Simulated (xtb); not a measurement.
xtb input (GFN-FF):

```bash
xtb mol.xyz --gfnff --opt tight --chrg 0 --uhf 0
```
mol.xyz:
```
12

C     -2.40572217     0.19589053    -0.10945038
C     -0.98179752     0.36282453     0.41768322
C      0.04623637    -0.30218221    -0.48837562
S      1.76781554    -0.20198827     0.11709108
H     -2.67828148    -0.85968184    -0.18057449
H     -3.12744383     0.68218435     0.54880034
H     -2.51422136     0.63418117    -1.10428319
H     -0.74342541     1.42639086     0.50893567
H     -0.89720017    -0.05886426     1.42168843
H     -0.00028286     0.10515515    -1.49922205
H     -0.14885085    -1.37378329    -0.56566815
H      1.87235736     1.13703297     0.07772288
```

End of the output:

```
         :::::::::::::::::::::::::::::::::::::::::::::::::::::
         ::                     SUMMARY                     ::
         :::::::::::::::::::::::::::::::::::::::::::::::::::::
         :: total energy              -1.590587887574 Eh    ::
         :: gradient norm              0.000101890908 Eh/a0 ::
         ::.................................................::
         :: bond energy               -1.664502855139 Eh    ::
         :: angle energy               0.001844673057 Eh    ::
         :: torsion energy             0.000053677988 Eh    ::
         :: repulsion energy           0.085266921696 Eh    ::
         :: electrostat energy        -0.007996067153 Eh    ::
         :: dispersion energy         -0.005430428225 Eh    ::
         :: HB energy                  0.000000000000 Eh    ::
         :: XB energy                  0.000000000000 Eh    ::
         :: bonded atm energy          0.000176190202 Eh    ::
         :: external energy            0.000000000000 Eh    ::
         :: add. restraining           0.000000000000 Eh    ::
         :: total charge               0.000000000000 e     ::
         :::::::::::::::::::::::::::::::::::::::::::::::::::::

           -------------------------------------------------
          |                Property Printout                |
           -------------------------------------------------

molecular dipole:
                 x           y           z       tot (Debye)
 q only:       -0.589       0.203      -0.076       1.596
           -------------------------------------------------
          |                Geometry Summary                 |
           -------------------------------------------------

      molecular mass/u    :       76.1605211
   center of mass at/Å    :        0.1102250      -0.0245325       0.0033263
Note: The following floating-point exceptions are signalling: IEEE_UNDERFLOW_FLAG IEEE_DENORMAL
normal termination of xtb
  moments of inertia/u·Å² :        0.2086891E+02   0.2107916E+03   0.2201079E+03
rotational constants/cm⁻¹ :        0.8077868E+00   0.7997299E-01   0.7658803E-01

 * 11 selected distances

     #   Z          #   Z                                           value/Å
     1   6 C        2   6 C                                       1.5213698
     2   6 C        3   6 C                                       1.5243427
     3   6 C        4  16 S                                       1.7775028 (max)
     1   6 C        5   1 H                                       1.0915758 (min)
     1   6 C        6   1 H                                       1.0923372
     1   6 C        7   1 H                                       1.0915898
     2   6 C        8   1 H                                       1.0983480
     2   6 C        9   1 H                                       1.0984675
     3   6 C       10   1 H                                       1.0944886
     3   6 C       11   1 H                                       1.0939869
     4  16 S       12   1 H                                       1.3453825

 * 4 distinct bonds (by element types)

   Z      Z             #   av. dist./Å        max./Å        min./Å
   1 H    6 C           7     1.0943991     1.0984675     1.0915758
   6 C    6 C           2     1.5228562     1.5243427     1.5213698
   1 H   16 S           1     1.3453825     1.3453825     1.3453825
   6 C   16 S           1     1.7775028     1.7775028     1.7775028

optimized geometry written to: xtbopt.xyz

           -------------------------------------------------
          | TOTAL ENERGY               -1.590587887574 Eh   |
          | GRADIENT NORM               0.000101890908 Eh/α |
           -------------------------------------------------
########################################################################
[WARNING] Runtime exception occurred
-1- gfnff_setup: Could not read topology file.
########################################################################

------------------------------------------------------------------------
------------------------------------------------------------------------
 total:
 SCF:
 ANC optimizer:
```
